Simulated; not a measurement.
The numbers below are computed, except where a source is named.
Species: the neptunium ion Np2+. Configuration: [Rn] 5f5. Code: a radial shooting solver on a logarithmic mesh with Libxc functionals. Model: non-relativistic Kohn-Sham, r2SCAN, spin-polarised, spherical densities, point nucleus; open shells are filled with parallel spins first (spin-orbit coupling, left out, can overturn this in heavy ions); meta-GGA in the generalised Kohn-Sham scheme; relativity is left out, which matters for an element this heavy.

Unscreened Slater integrals over Kohn-Sham orbitals (eV). They are taken over the spin-up orbitals. Empty in this configuration: 6d.

\begin{tabular}{lr}
integral & value \\ \hline
F0(5f,5f) & 19.438 \\
F2(5f,5f) & 9.6276 \\
F4(5f,5f) & 6.2612 \\
F6(5f,5f) & 4.5862 \\
F0(5f,6p) & 14.928 \\
F2(5f,6p) & 6.4026 \\
G2(5f,6p) & 3.9809 \\
G4(5f,6p) & 2.9743 \\
F0(5f,6s) & 16.166 \\
G3(5f,6s) & 4.2175 \\
F0(5f,5d) & 22.728 \\
F2(5f,5d) & 10.836 \\
F4(5f,5d) & 6.9901 \\
G1(5f,5d) & 12.941 \\
G3(5f,5d) & 7.9961 \\
G5(5f,5d) & 5.7029 \\
F0(5f,6d) & 11.467 \\
F2(5f,6d) & 3.8106 \\
F4(5f,6d) & 2.0345 \\
G1(5f,6d) & 2.1237 \\
G3(5f,6d) & 1.6283 \\
G5(5f,6d) & 1.2363 \\
F0(6p,6p) & 13.077 \\
F2(6p,6p) & 7.1811 \\
F0(6p,6s) & 13.770 \\
G1(6p,6s) & 9.4703 \\
F0(6p,5d) & 16.070 \\
F2(6p,5d) & 5.0216 \\
G1(6p,5d) & 1.3026 \\
G3(6p,5d) & 1.2939 \\
F0(6p,6d) & 10.675 \\
F2(6p,6d) & 5.2846 \\
G1(6p,6d) & 6.0891 \\
G3(6p,6d) & 3.8132 \\
F0(6s,6s) & 14.623 \\
F0(6s,5d) & 17.658 \\
G2(6s,5d) & 1.9031 \\
F0(6s,6d) & 10.995 \\
G2(6s,6d) & 4.0212 \\
F0(5d,5d) & 28.280 \\
F2(5d,5d) & 15.042 \\
F4(5d,5d) & 10.260 \\
F0(5d,6d) & 11.969 \\
F2(5d,6d) & 2.6041 \\
F4(5d,6d) & 1.1009 \\
G0(5d,6d) & 0.45658 \\
G2(5d,6d) & 0.59744 \\
G4(5d,6d) & 0.51247 \\
F0(6d,6d) & 9.3259 \\
F2(6d,6d) & 4.9697 \\
F4(6d,6d) & 3.3181 \\
\end{tabular}

Derived for the open shells (J is the average intra-shell exchange parameter used in DFT+U). 5f: F4/F2 = 0.650, F6/F2 = 0.476, J = (286 F2 + 195 F4 + 250 F6)/6435 = 0.7958 eV.

Cost: the run behind this took 0.46 s (wall time) on one thread (processor not recorded).
